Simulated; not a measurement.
A made-up structure of C2H6BN, singlet:

B1  (-1.366, 0.452, -0.133)
C2  (0.939, 0.682, 0.874)
C3  (0.432, -1.192, -0.545)
N4  (0.076, -0.045, 0.075)
H5  (-2.139, -0.230, -0.735)
H6  (-1.713, 1.523, 0.282)
H7  (-0.306, -1.750, -1.102)
H8  (1.441, -1.595, -0.508)
H9  (1.978, 0.495, 0.778)
H10  (0.697, 1.704, 1.017)
(Å)

It is relaxed with PBE-D4/def2-SVP and then PBE0-D4/def2-TZVP. Atoms count as bonded within 1.22 times the sum of their covalent radii (H–H: 0.88 Å). The end point is not checked to be a true minimum.

(1) Does its bonding change? (A judgement: the text doesn't fix the answer.)

Answers

(1) By the calculation: No: no bond forms or breaks.

Where it ends: The first stage lowers the energy by 0.30 eV in 7 steps. It ends as C₂H₆BN ([BH2][N]([CH2])[CH2]):
```json
{"atom": "B1", "x (Å)": "-1.2722", "y (Å)": "0.4334", "z (Å)": "-0.1350"}
{"atom": "C2", "x (Å)": "0.9290", "y (Å)": "0.7792", "z (Å)": "0.6989"}
{"atom": "C3", "x (Å)": "0.3928", "y (Å)": "-1.2122", "z (Å)": "-0.5592"}
{"atom": "N4", "x (Å)": "0.1106", "y (Å)": "-0.0315", "z (Å)": "0.0116"}
{"atom": "H5", "x (Å)": "-2.0352", "y (Å)": "-0.2512", "z (Å)": "-0.7361"}
{"atom": "H6", "x (Å)": "-1.5704", "y (Å)": "1.4748", "z (Å)": "0.3536"}
{"atom": "H7", "x (Å)": "-0.3960", "y (Å)": "-1.7288", "z (Å)": "-1.0751"}
{"atom": "H8", "x (Å)": "1.3934", "y (Å)": "-1.6121", "z (Å)": "-0.4884"}
{"atom": "H9", "x (Å)": "1.9610", "y (Å)": "0.4958", "z (Å)": "0.8435"}
{"atom": "H10", "x (Å)": "0.5263", "y (Å)": "1.6964", "z (Å)": "1.0886"}
```

Labels in which every atom is bracketed show which atoms are joined, not bond orders.

For scale, one of the runs: PBE0-D4/def2-TZVP relaxation, 160 basis functions, launched by `dft run in.yaml --threads 2 --pin off --events-out ev --progress --plain --max-ram 4352MiB`. The run took about 30 s on 2 CPU threads of an Arm Neoverse V1 (shared host).
